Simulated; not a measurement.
Reactions of CH$_{6}$AlNOSi, SMILES `N[Si]1([AlH2])CO1`.

Gas-phase electronic energies from the program, PBE0-D4/def2-TZVP geometries. CCSD(T)/CBS is the MP2 limit (def2-TZVPP, def2-QZVPP) plus CCSD(T) − MP2 in def2-TZVPP, frozen cores. Functionals use def2-TZVPP. Elements past krypton have def2 core potentials. For Ge, I outer-core shells are correlated without core-valence functions, which leaves a few kJ/mol of doubt a bond. Scalar relativity is left out up to krypton. One conformer a species, not always the lowest.

| reaction | PBE-D4 (eV) | HF/CBS(def2) (eV) | CCSD/CBS(def2) (eV) |
| --- | --- | --- | --- |
| `N[Si]1([AlH2])CO1` + `C[Si]([SiH3])(Cl)Cl` → `N[Si]1(Cl)CO1` + `C[Si]([AlH2])([SiH3])Cl` | 0.06 | -0.02 | 0.01 |
| `N[Si]1([AlH2])CO1` + `Cl[SiH]1C[SiH2]N1` → `[AlH2][SiH]1C[SiH2]N1` + `N[Si]1(Cl)CO1` | 0.31 | 0.23 | 0.26 |
| `N[Si]1([AlH2])CO1` + `FC1N[SiH2]1` → `N[Si]1(F)CO1` + `[AlH2][CH]1N[SiH2]1` | -1.96 | -2.39 | -2.39 |
| `N[Si]1([AlH2])CO1` + `C[O][GeH2][I]` → `N[Si]1(I)CO1` + `C[O][GeH2][AlH2]` | -0.18 | -0.15 | -0.25 |
| `N[Si]1([AlH2])CO1` + `FC([SiH3])Cl` → `F[CH]([AlH2])[SiH3]` + `N[Si]1(Cl)CO1` | -1.30 | -1.63 | -1.55 |

(1) Give the CCSD(T)/CBS values in the same order. (An estimate is asked.)

Largest T1 diagnostic: 0.014, for `N[Si]1([AlH2])CO1`.

## Answers

(1) The calculation gave: 0.02, 0.27, -2.38, -0.25, -1.52 eV.

Wall times of runs on species here (8 to 13 atoms): PBE-D4/def2-TZVPP single point (14 runs), 1.7 to 7 s each; PBE0-D4/def2-TZVP vibrational analysis (9 runs), 89 s to 6.6 min each. They ran on 2 to 4 threads of various AMD EPYC, Arm Neoverse and Intel Xeon processors (where recorded). Some hosts were shared, and the program was a development build.
